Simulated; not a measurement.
Species: Es+. Configuration: [Rn] 5f9 7s1 7p2 (not the ground configuration).

Calculated with a radial shooting solver on a logarithmic mesh with Libxc functionals: Dirac Kohn-Sham, PBE, spin-unpolarised, spherical densities, point nucleus; open shells fill j = l - 1/2 first.

Energy parts (eV):
| part | energy |
|---|---|
| total | -925355.77 |
| kinetic | 1191058.50 |
| electron-nucleus | -2440665.76 |
| Hartree | 339207.13 |
| exchange-correlation | -14955.63 |

Orbitals (lengths in bohr, moments of r in powers of bohr; r(max) is where P^2 peaks):
1s1/2: occ. 2; eigenvalue (eV) -138993.7; <1/r> 142.0; r(max) 0.007033; small-component weight 1.52e-01
2s1/2: occ. 2; eigenvalue (eV) -26725.13; <1/r> 36.48; r(max) 0.04315; small-component weight 3.64e-02
2p1/2: occ. 2; eigenvalue (eV) -25814.12; <1/r> 36.29; r(max) 0.03012; small-component weight 3.65e-02
2p3/2: occ. 4; eigenvalue (eV) -20256.56; <1/r> 24.82; r(max) 0.04002; small-component weight 2.98e-02
3s1/2: occ. 2; eigenvalue (eV) -6915.763; <1/r> 13.12; r(max) 0.1224; small-component weight 1.26e-02
3p1/2: occ. 2; eigenvalue (eV) -6504.703; <1/r> 12.99; r(max) 0.1129; small-component weight 1.26e-02
3p3/2: occ. 4; eigenvalue (eV) -5199.393; <1/r> 9.940; r(max) 0.1323; small-component weight 1.06e-02
3d3/2: occ. 4; eigenvalue (eV) -4574.088; <1/r> 9.844; r(max) 0.1012; small-component weight 1.05e-02
3d5/2: occ. 6; eigenvalue (eV) -4321.852; <1/r> 9.283; r(max) 0.1062; small-component weight 1.00e-02
4s1/2: occ. 2; eigenvalue (eV) -1850.784; <1/r> 5.621; r(max) 0.2716; small-component weight 4.71e-03
4p1/2: occ. 2; eigenvalue (eV) -1662.243; <1/r> 5.498; r(max) 0.2670; small-component weight 4.60e-03
4p3/2: occ. 4; eigenvalue (eV) -1309.482; <1/r> 4.455; r(max) 0.3039; small-component weight 3.84e-03
4d3/2: occ. 4; eigenvalue (eV) -1017.658; <1/r> 4.282; r(max) 0.2906; small-component weight 3.63e-03
4d5/2: occ. 6; eigenvalue (eV) -954.8072; <1/r> 4.084; r(max) 0.3008; small-component weight 3.45e-03
4f5/2: occ. 6; eigenvalue (eV) -570.3569; <1/r> 3.843; r(max) 0.2515; small-component weight 3.11e-03
4f7/2: occ. 8; eigenvalue (eV) -553.0120; <1/r> 3.769; r(max) 0.2559; small-component weight 3.04e-03
5s1/2: occ. 2; eigenvalue (eV) -440.2517; <1/r> 2.545; r(max) 0.5537; small-component weight 1.62e-03
5p1/2: occ. 2; eigenvalue (eV) -363.2615; <1/r> 2.428; r(max) 0.5658; small-component weight 1.52e-03
5p3/2: occ. 4; eigenvalue (eV) -272.6044; <1/r> 2.031; r(max) 0.6394; small-component weight 1.24e-03
5d3/2: occ. 4; eigenvalue (eV) -161.2247; <1/r> 1.815; r(max) 0.6777; small-component weight 1.02e-03
5d5/2: occ. 6; eigenvalue (eV) -147.7300; <1/r> 1.737; r(max) 0.7007; small-component weight 9.60e-04
6s1/2: occ. 2; eigenvalue (eV) -77.2544; <1/r> 1.080; r(max) 1.154; small-component weight 4.11e-04
6p1/2: occ. 2; eigenvalue (eV) -53.7090; <1/r> 0.9667; r(max) 1.244; small-component weight 3.36e-04
6p3/2: occ. 4; eigenvalue (eV) -38.2471; <1/r> 0.7998; r(max) 1.441; small-component weight 2.45e-04
5f5/2: occ. 6; eigenvalue (eV) -25.8924; <1/r> 1.255; r(max) 0.8293; small-component weight 5.37e-04
5f7/2: occ. 3; eigenvalue (eV) -23.8997; <1/r> 1.222; r(max) 0.8457; small-component weight 5.13e-04
7s1/2: occ. 1; eigenvalue (eV) -13.4526; <1/r> 0.4041; r(max) 2.796; small-component weight 6.55e-05
7p1/2: occ. 2; eigenvalue (eV) -8.8478; <1/r> 0.3339; r(max) 3.315; small-component weight 4.47e-05
7p3/2: occ. 0; eigenvalue (eV) -7.1051; <1/r> 0.2877; r(max) 3.836; small-component weight 3.46e-05

The highest occupied level is 7p1/2 at -8.848 eV. The density falls to 0.001 e/bohr^3 at r = 5.13 bohr. Summed over all electrons, <r^2> = 88.05 bohr^2, which gives a Langevin (diamagnetic) susceptibility term of -69.7 x 10^-6 cm^3/mol.

Cost: the calculation behind this took 0.33 s of wall time on one thread (processor not recorded).
